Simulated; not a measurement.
Isoelectronic series with 73 electrons, all held in the configuration [Xe] 4f14 5d3 6s2, which need not be the ground one along the series. Method: scalar-relativistic Kohn-Sham, BLYP, spin-polarised, spherical densities, finite nucleus; open shells are filled with parallel spins first (spin-orbit coupling, left out, can overturn this in heavy ions); Fermi nuclear charge, rms radius of each element as measured or else 0.836 A^(1/3) + 0.57 fm; computed with a radial shooting solver on a logarithmic mesh with Libxc functionals. Total energies (hartree) and mean radii <r> (bohr) (* marks an orbital that is empty in some or all of the ions):

| ion | E (hartree) | 5d down* | 5d up | 6s down |
|---|---|---|---|---|
| Ta | -15603.2569 | 2.369 | 2.221 | 3.410 |
| W+ | -16140.6644 | 1.928 | 1.878 | 2.944 |
| Re2+ | -16689.3503 | 1.703 | 1.677 | 2.630 |
| Os3+ | -17249.3259 | 1.552 | 1.536 | 2.399 |
| Ir4+ | -17820.7499 | 1.438 | 1.427 | 2.218 |
| Pt5+ | -18403.6248 | 1.347 | 1.339 | 2.071 |
| Au6+ | -18998.0938 | 1.271 | 1.265 | 1.947 |
| Hg7+ | -19604.2200 | 1.206 | 1.201 | 1.841 |
| Tl8+ | -20222.1573 | 1.150 | 1.146 | 1.748 |
| Pb9+ | -20851.9758 | 1.100 | 1.096 | 1.667 |
| Bi10+ | -21493.8261 | 1.055 | 1.052 | 1.593 |
| Po11+ | -22147.7825 | 1.015 | 1.012 | 1.528 |
| At12+ | -22814.1609 | 0.9778 | 0.9758 | 1.468 |
| Rn13+ | -23492.5454 | 0.9442 | 0.9425 | 1.413 |
| Fr14+ | -24183.8402 | 0.9132 | 0.9117 | 1.363 |

5d down drops below 6s down between W+ and Re2+.

Time and hardware: 15 timed runs behind this took 0.28 to 0.3 s of wall time each (median 0.28 s), on one thread (processor not recorded).
